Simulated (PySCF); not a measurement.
Identify the unknown among the candidates.

All candidates are CH11NOSi3.

| technique | computed result |
| --- | --- |
| Polarisability | 105.6 au [PBE0/def2-SVPD] |
| UV, strongest line | among the 6 lowest singlet transitions: S5 at 7.24 eV (171 nm, f = 0.071) [TDDFT PBE0/def2-SVPD] |
| 13C NMR | chemical shifts (computed TMS as zero) by class: 6.2 (1 C) ppm [GIAO PBE0/pcSseg-1] |
| Dipole | 1.28 D [PBE0/def2-SVPD] |
| Rotational structure | rotational constants A, B, C: 2.211, 1.111, 0.954 GHz [GFN2-xTB] |
| NMR, other nuclei | isotropic shieldings of nuclei other than C and H, by class: 232 (1 N), 297 (1 O), 350 (1 Si), 396 (1 Si), 476 (1 Si) ppm [GIAO PBE0/pcSseg-1] |
| 1H NMR | chemical shifts (computed TMS as zero) by class: 5.16 (3 H), 3.19 (3 H), 0.52 (2 H), 0.28 (3 H) ppm [GIAO PBE0/pcSseg-1] |
| Triplet | lowest triplet excitation (Tamm–Dancoff): 5.51 eV [TDA PBE0/def2-SVPD] |

Gas-phase values; electronic properties from PySCF, density fitting. Levels stand in brackets. Isolated species at its GFN2-xTB geometry (one conformer only). NMR values are class means; diastereotopic atoms form classes of their own.

Problem. Which candidate is it?
A. `C[SiH2][Si@@H](N)O[SiH3]`
B. `C[Si@](O)([SiH3])[SiH2]N`
C. `CN[Si@@H]([SiH3])[SiH2]O`
D. `C[Si@](N)([SiH3])O[SiH3]`

Solution. D. It is `C[Si@](N)([SiH3])O[SiH3]`. Numbering: `[CH3:1][Si@:2]([NH2:3])([SiH3:4])[O:5][SiH3:6]`. Its formula, CH11NOSi3, gives 0 degrees of unsaturation, so no ring and no π bond. The one carbon: Si-methyl carbon [C1] (6.2 ppm). Hydrogen classes from least to most shielded: 3 H on an oxygen-bound silicon, Si6 (5.16 ppm), 3 H on an SiH3 silicon, Si4 (3.19 ppm), 2 H on a silicon-bound nitrogen, N3 (0.52 ppm), 3 H on an Si-methyl carbon, C1 (0.28 ppm, a mean of values up to 0.5 ppm apart in this geometry). The other shieldings belong to: 232 ppm, silicon-bound nitrogen [N3]; 297 ppm, siloxane oxygen [O5]; 350 ppm, oxygen-bound silicon [Si2]; 396 ppm, oxygen-bound silicon [Si6]; 476 ppm, SiH3 silicon [Si4]. The optimised geometry has point group C1 and is an asymmetric top.

The others, at the same levels:
- `C[Si@](O)([SiH3])[SiH2]N` fails: its computed 1H shifts are 5.21 (1 H), 4.87 (1 H), 3.49 (3 H), 0.56 (3 H), 0.30 (1 H), -0.42 (2 H) ppm, rotational constant A is 1.960 GHz (against 2.211 GHz) and smallest rotational constant is 0.999 GHz (against 0.954 GHz).
- `C[SiH2][Si@@H](N)O[SiH3]` fails: its computed 13C shifts are -10.8 (1 C) ppm, 1H shifts are 5.85 (1 H), 5.17 (3 H), 3.84 (1 H), 3.67 (1 H), 0.31 (2 H), 0.26 (3 H) ppm and lowest triplet excitation (Tamm–Dancoff) is 5.23 eV (against 5.51 eV).
- `CN[Si@@H]([SiH3])[SiH2]O` fails: its computed 13C shifts are 35.8 (1 C) ppm, 1H shifts are 5.77 (1 H), 5.42 (1 H), 5.25 (1 H), 3.50 (3 H), 2.69 (3 H), -0.11 (1 H), -1.29 (1 H) ppm and rotational constant A is 2.096 GHz (against 2.211 GHz).

Each candidate is one conformer, not necessarily the lowest. The conformers computed, where there is a choice (atom-mapped SMILES and torsion angles):
- `[CH3:1][Si@:2]([NH2:3])([SiH3:4])[O:5][SiH3:6]`: C1–Si2–O5–Si6 -72°, H–N3–Si2–C1 163°, H–N3–Si2–C1 -59°
- `[CH3:1][Si@:2]([OH:3])([SiH3:4])[SiH2:5][NH2:6]`: C1–Si2–Si5–N6 93°, H–O3–Si2–C1 54°, H–N6–Si5–Si2 49°, H–N6–Si5–Si2 -173°
- `[CH3:1][SiH2:2][Si@@H:3]([NH2:4])[O:5][SiH3:6]`: C1–Si2–Si3–N4 -31°, Si2–Si3–O5–Si6 -38°, H–N4–Si3–Si2 161°, H–N4–Si3–Si2 -60°
- `[CH3:1][NH:2][Si@@H:3]([SiH3:4])[SiH2:5][OH:6]`: C1–N2–Si3–Si4 52°, N2–Si3–Si5–O6 173°, H–O6–Si5–Si3 -65°

Time and hardware: 8 timed runs behind this (inputs of 17 atoms) took 26 to 99 s of wall time each (median 47 s), on one thread of various Arm Neoverse processors (where recorded). Of these: PBE0/pcSseg-1 NMR shielding (4 runs), 26 to 78 s each; TDDFT PBE0/def2-SVPD (2 runs), 36 to 99 s each. The times give a sense of scale, and aren't a controlled comparison. Some hosts were shared with other jobs, which can slow a run.
